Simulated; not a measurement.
Values are calculated unless marked as measured or tabulated.
Fractional charge and spin in the 7s shell of rutherfordium: the spin-up occupation runs from 0 to 1 and the spin-down occupation from 0 to 1; the fullest corner is Rf2+, [Rn] 5f14 7s(up 1, down 1). Level of theory: scalar-relativistic Kohn-Sham, r2SCAN, spin-polarised, spherical densities, finite nucleus; meta-GGA in the generalised Kohn-Sham scheme; Fermi nuclear charge, rms radius of each element as measured or else 0.836 A^(1/3) + 0.57 fm (a radial shooting solver on a logarithmic mesh with Libxc functionals). Energy (eV) minus the two flat planes that join the four corners (they meet along the diagonal where the two added fractions sum to one electron); zero is where a piecewise linear energy would lie.

\begin{tabular}{lrrr}
down \ up & 0 & 0.5 & 1 \\ \hline
0 & 0.000 & -0.777 & 0.000 \\
0.5 & -0.777 & 0.560 & -0.738 \\
1 & 0.000 & -0.738 & 0.000 \\
\end{tabular}

Corners above the fullest one (they belong to Rf3+ and the next ion): (up 1, down 0) 23.409 eV, (up 0, down 1) 23.409 eV, (up 0, down 0) 55.123 eV. With half an added electron in each spin the energy lies 0.560 eV from the planes (fractional-spin error, the static-correlation error of a stretched bond), and with half an added electron in spin up alone -0.777 eV (fractional-charge error). For a frontier s shell over closed shells the exact functional lies on the planes.

Timing: 6 timed runs behind this needed 0.38 to 0.44 s of wall time each (median 0.42 s), on one thread (processor not recorded).
